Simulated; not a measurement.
A set of 12 reactions (atomization), with CCSD(T)/CBS values in kJ/mol:

```csv
reaction,ΔE
`NC=C(O)O` → 2 C• + 5 H• + N• + 2 O•,3954.3
`N[Si]1(F)NB1O` → B• + F• + 4 H• + 2 N• + O• + Si•,4032.8
`O/C=C(\F)[TeH]` → 2 C• + F• + 3 H• + O• + Te•,2923.0
`B[NH][GaH][CH3]` → B• + C• + Ga• + 7 H• + N•,3773.6
`N/C=C/[SiH2]S` → 2 C• + 7 H• + N• + S• + Si•,4327.4
`O=C(O)c1ccc(Cl)cc1` → 7 C• + Cl• + 5 H• + 2 O•,7236.8
`C[SiH](N)C=N` → 2 C• + 8 H• + 2 N• + Si•,4805.8
`N[Si](N)(Br)Br` → 2 Br• + 4 H• + 2 N• + Si•,3067.7
`[CH3][Ga]([OH])[GeH3]` → C• + Ga• + Ge• + 7 H• + O•,3493.3
`CC([SiH3])Cl` → 2 C• + Cl• + 7 H• + Si•,3765.4
`C=[N][Al]1[O][B]1C` → Al• + B• + 2 C• + 5 H• + N• + O•,4398.7
`O/C=[C](\S)[InH2]` → 2 C• + 5 H• + In• + O• + S•,3319.9
```

Computed with an electronic-structure code on PBE0-D4/def2-TZVP structures; ΔE is electronic, products minus reactants. CCSD(T)/CBS adds triple-zeta CCSD(T) − MP2 to the extrapolated MP2 energy (def2 sets, frozen cores). This one scheme is used for every species, atoms too. For atomizations the MP2-based limit and the directly extrapolated one differ by several kJ/mol either way, and by 10 to 25 for some Ge, Se and Sn compounds, so smaller differences from it don't rank the levels. Double bonds are as drawn, so ΔE can hold a change between cis and trans. DFT in def2-TZVPP. B3LYP here is the variant with VWN-RPA as its local correlation; programs differ in this. Open shells (•) are unrestricted, without spin–orbit coupling. Spin–orbit coupling would lower the free atoms: a little for Al, B, C, Cl, F, O, S, Si; clearly for Br, Ga, Ge; strongly for In, Te. Elements past krypton have def2 core potentials. Bonds to Br, Ga, Ge, In, Te are less sure, by a few kJ/mol each and by 10 to 20 or more in all where they break to atoms, as the def2 sets lack core-valence functions. Scalar relativity is left out up to krypton. One conformer a species, not always the lowest.

Problem. Give the mean, mean absolute and largest difference (level minus CCSD(T)/CBS, kJ/mol) for: r2SCAN-D4, ωB97X-V, ωB97M-V, PBE-QIDH, PBE, B3LYP, r2SCANh, r2SCAN0, BHLYP, LC-ωPBE, CCSD(T)/def2-SVP, HF/def2-TZVPP, CCSD(T)/def2-TZVPP, HF/CBS(def2). (An estimate is asked.)

Solution. The calculation gave: 
```csv
level,mean,mean absolute,largest
r2SCAN-D4,13.5,21.7,104.4
ωB97X-V,11.7,15.5,29.7
ωB97M-V,13.0,23.4,52.3
PBE-QIDH,-27.1,36.9,58.8
PBE,83.8,89.6,325.0
B3LYP,-41.2,41.2,-83.4
r2SCANh,-25.0,29.0,-53.4
r2SCAN0,-71.5,71.5,-95.8
BHLYP,-172.6,172.6,-333.8
LC-ωPBE,-12.0,25.2,-55.3
CCSD(T)/def2-SVP,-251.1,251.1,-338.3
HF/def2-TZVPP,-1210.5,1210.5,-2086.4
CCSD(T)/def2-TZVPP,-117.3,117.3,-190.9
HF/CBS(def2),-1203.2,1203.2,-2079.4
```

The largest T1 diagnostic in the set is 0.018, for Al• (customary mark 0.045).

CCSD(T)/CBS is a level of theory with its own doubt, and the functionals carry their triple-zeta basis error, so these figures describe this set and don't rank the functionals.

Wall times of runs on species here (8 to 15 atoms): LC-wPBE/def2-TZVPP single point (12 runs), 1.8 to 9 s each on 2 to 4 threads, plus one NVIDIA H100 GPU for one of the runs; r2SCAN-D4/def2-TZVPP single point (12 runs), 3.3 to 7.5 s each on 2 to 4 threads, plus one NVIDIA H100 GPU for one of the runs; wB97X-V/def2-TZVPP single point (12 runs), 5.5 to 13 s each on 2 to 4 threads, plus one NVIDIA H100 GPU for one of the runs; B97M-V/def2-TZVPP single point (12 runs), 5.5 to 15 s each on 2 to 4 threads, plus one NVIDIA H100 GPU for one of the runs; PBE0-D4/def2-TZVP relaxation (12 runs), 15 to 92 s each on 2 to 4 threads, plus one NVIDIA H100 GPU for one of the runs; CCSD(T)/def2-TZVPP single point (12 runs), 47 s to 8.6 min each on 2 to 4 threads, plus one NVIDIA H100 GPU for one of the runs. They ran on various AMD EPYC, Arm Neoverse and Intel Xeon processors. The hosts and some GPUs were shared with other jobs. The program was a development build.
